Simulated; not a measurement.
Species: Tb+. Configuration: [Xe] 4f9 6s1.

Method: Dirac Kohn-Sham, exchange-only B88, spin-unpolarised, spherical densities, finite nucleus; open shells fill j = l - 1/2 first; Fermi nuclear charge, rms radius 5.06 fm; computed with a radial shooting solver on a logarithmic mesh with Libxc functionals.

Energy parts (hartree):
part                   energy
total             -11715.2210
kinetic            12814.2266
electron-nucleus  -28829.5721
Hartree             4554.6238
exchange            -254.4992

Orbitals (lengths in bohr, moments of r in powers of bohr; r(max) is where P^2 peaks; r(90%) holds 90 % of the orbital's charge):
orbital  occ.  eigenvalue (hartree)  r(90%)   <1/r>      <r^2>   r(max)
1s1/2       2             -1903.857  0.0389   73.09  0.0006316  0.01364
2s1/2       2             -315.5963   0.142   17.48   0.009829  0.07767
2p1/2       2             -299.9630   0.125   17.46   0.007123  0.05858
2p3/2       4             -272.5166   0.134   15.35   0.008353  0.06451
3s1/2       2             -70.12675   0.351   6.376    0.06539   0.2200
3p1/2       2             -63.32116   0.344   6.293    0.06080   0.2073
3p3/2       4             -57.65610   0.362   5.760    0.06781   0.2198
3d3/2       4             -45.91675   0.334   5.640    0.05394   0.1743
3d5/2       6             -44.68059   0.339   5.508    0.05589   0.1778
4s1/2       2             -14.03055   0.778   2.664     0.3312   0.5051
4p1/2       2             -11.36390   0.805   2.557     0.3480   0.5088
4p3/2       4             -10.10189   0.849   2.374     0.3869   0.5354
4d3/2       4              -5.70861   0.930   2.153     0.4435   0.5420
4d5/2       6              -5.48077   0.946   2.108     0.4590   0.5506
4f5/2       6              -0.31439    1.58   1.515      1.122   0.5528
4f7/2       3              -0.28569    1.63   1.490      1.189   0.5581
5s1/2       2              -1.93471    1.92   1.003      1.989    1.183
5p1/2       2              -1.21987    2.21  0.8774      2.573    1.294
5p3/2       4              -1.05931    2.38  0.8115      2.950    1.377
6s1/2       1              -0.30092    5.58  0.3290      16.46    3.314

The highest occupied level is 4f7/2 at -7.774 eV. The density falls to 0.001 e/bohr^3 at r = 4.47 bohr. For comparison, the ionisation energy in NIST's Atomic Spectra Database is 11.51 eV (semi-empirical). In exact Kohn-Sham theory the highest level is minus the ionisation energy, but local and semilocal functionals leave it too shallow, through self-interaction and a potential that decays too fast; potentials with the right tail come closer.

Beside tabulated values, note that spin-unpolarised runs miss the spin-polarisation part of the exchange energy of open shells.

The run behind this took 0.22 s of wall time on one thread (processor not recorded).
